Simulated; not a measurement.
Values are calculated unless marked as measured or tabulated.
The berkelium ion Bk+, configuration [Rn] 5f9 7s1 (the NIST ground configuration).

Code: a radial shooting solver on a logarithmic mesh with Libxc functionals. Model: scalar-relativistic Kohn-Sham, PBE, spin-polarised, spherical densities, finite nucleus; open shells are filled with parallel spins first (spin-orbit coupling, left out, can overturn this in heavy ions); Fermi nuclear charge, rms radius 5.82 fm (estimated from 0.836 A^(1/3) + 0.57 fm).

Energy parts (hartree):
part                       energy
total                 -32048.0188
kinetic                38540.6998
electron-nucleus      -81889.6601
Hartree                11820.7769
exchange-correlation    -519.8354

Orbitals (lengths in bohr, moments of r in powers of bohr; r(max) is where P^2 peaks):
1s up: occ. 1; eigenvalue (hartree) -4853.277; r(max) 0.007360
1s down: occ. 1; eigenvalue (hartree) -4853.277; r(max) 0.007360
2s up: occ. 1; eigenvalue (hartree) -926.5660; r(max) 0.04444
2s down: occ. 1; eigenvalue (hartree) -926.5652; r(max) 0.04444
2p up: occ. 3; eigenvalue (hartree) -755.0788; r(max) 0.03857
2p down: occ. 3; eigenvalue (hartree) -755.0780; r(max) 0.03857
3s up: occ. 1; eigenvalue (hartree) -238.0555; r(max) 0.1262
3s down: occ. 1; eigenvalue (hartree) -238.0335; r(max) 0.1262
3p up: occ. 3; eigenvalue (hartree) -191.0259; r(max) 0.1303
3p down: occ. 3; eigenvalue (hartree) -191.0027; r(max) 0.1303
3d up: occ. 5; eigenvalue (hartree) -153.4037; r(max) 0.1068
3d down: occ. 5; eigenvalue (hartree) -153.3855; r(max) 0.1068
4s up: occ. 1; eigenvalue (hartree) -62.64644; r(max) 0.2803
4s down: occ. 1; eigenvalue (hartree) -62.63238; r(max) 0.2803
4p up: occ. 3; eigenvalue (hartree) -47.31014; r(max) 0.3021
4p down: occ. 3; eigenvalue (hartree) -47.29851; r(max) 0.3021
4d up: occ. 5; eigenvalue (hartree) -32.99397; r(max) 0.3047
4d down: occ. 5; eigenvalue (hartree) -32.98098; r(max) 0.3047
4f up: occ. 7; eigenvalue (hartree) -18.24543; r(max) 0.2619
4f down: occ. 7; eigenvalue (hartree) -18.22451; r(max) 0.2620
5s up: occ. 1; eigenvalue (hartree) -14.39642; r(max) 0.5746
5s down: occ. 1; eigenvalue (hartree) -14.32864; r(max) 0.5740
5p up: occ. 3; eigenvalue (hartree) -9.54390; r(max) 0.6413
5p down: occ. 3; eigenvalue (hartree) -9.45593; r(max) 0.6403
5d up: occ. 5; eigenvalue (hartree) -4.73947; r(max) 0.7182
5d down: occ. 5; eigenvalue (hartree) -4.63421; r(max) 0.7164
6s up: occ. 1; eigenvalue (hartree) -2.27402; r(max) 1.211
6s down: occ. 1; eigenvalue (hartree) -2.17433; r(max) 1.215
6p up: occ. 3; eigenvalue (hartree) -1.14287; r(max) 1.467
6p down: occ. 3; eigenvalue (hartree) -1.06691; r(max) 1.478
5f up: occ. 7; eigenvalue (hartree) -0.41163; r(max) 0.8977
7s up: occ. 1; eigenvalue (hartree) -0.35456; r(max) 3.130
7s down: occ. 0; eigenvalue (hartree) -0.31200; r(max) 3.179
5f down: occ. 2; eigenvalue (hartree) -0.30775; r(max) 0.8965

The highest occupied level is 5f down at -8.374 eV. The configuration is held as typed, so some empty levels lie below it. Summed over all electrons, <r^2> = 69.96 bohr^2, which gives a Langevin (diamagnetic) susceptibility term of -55.4 x 10^-6 cm^3/mol. The density falls to 0.001 e/bohr^3 at r = 4.43 bohr. Spin moment in Bohr magnetons: 6. The electron density at the nucleus is 1.055e+07 e/bohr^3 (large components only).

Time and hardware: the run behind this needed 0.47 s on one thread (processor not recorded).
